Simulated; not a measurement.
Task: Method: non-relativistic Kohn-Sham, PBE, spin-unpolarised, spherical densities, point nucleus; computed with a radial shooting solver on a logarithmic mesh with Libxc functionals. Each species is in its NIST ground configuration. Rank Re, Tc, Bh, Mn by mean radius of the outermost orbital (bohr), largest first.

Result: Bh 3.73, Re 3.43, Tc 3.41, Mn 3.13.

Run times: 8 timed runs behind this took 0.1 to 0.2 s of wall time each (median 0.15 s), on one thread (processor not recorded).
